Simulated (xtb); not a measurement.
C4H8NO (SMILES [CH2]C(=O)N(C)C), doublet, geometry from GFN2-xTB. Base run: GFN2-xTB (xtb 6.7.1).

Geometry (Å):
```xyz
14

C      1.6598    -0.9420    -0.1532
C      0.7943     0.1485     0.1341
O      1.2080     1.2051     0.6152
N     -0.5538    -0.0219    -0.1204
C     -1.4677     1.0056     0.3034
C     -1.1285    -1.2150    -0.6860
H      1.3183    -1.9268    -0.4046
H      2.7103    -0.7914     0.0127
H     -2.0670     1.3564    -0.5403
H     -2.1378     0.6324     1.0833
H     -0.8782     1.8312     0.6989
H     -0.5718    -1.5396    -1.5655
H     -1.1586    -2.0354     0.0395
H     -2.1502    -0.9972    -0.9933
```
Charge 0, spin multiplicity 2.
All else is at xtb's defaults.
Base energy -19.56273 Eh.

Each row names what was changed in the base input (with any setting that the change needs).

| change | ΔE vs base (kJ/mol) | dipole (D) | G_solv (kcal/mol) | SCF cycles |
|---|---|---|---|---|
| base | 0.00 | 4.73 | - | 13 |
| acc = 0.1 | 0.00 | 4.73 | - | 17 |
| file = coord | 0.00 | 4.73 | - | 13 |
| gbsa = toluene | -32.1 | 5.53 | -8.50 | 12 |
| etemp = 10000 | -118.6 | 4.90 | - | 12 |
| alpb = dmf | -38.5 | 5.54 | -10.09 | 12 |

ALPB and GBSA are two models with their own fitted parameters for each solvent, which aren't always the measured dielectric constant.
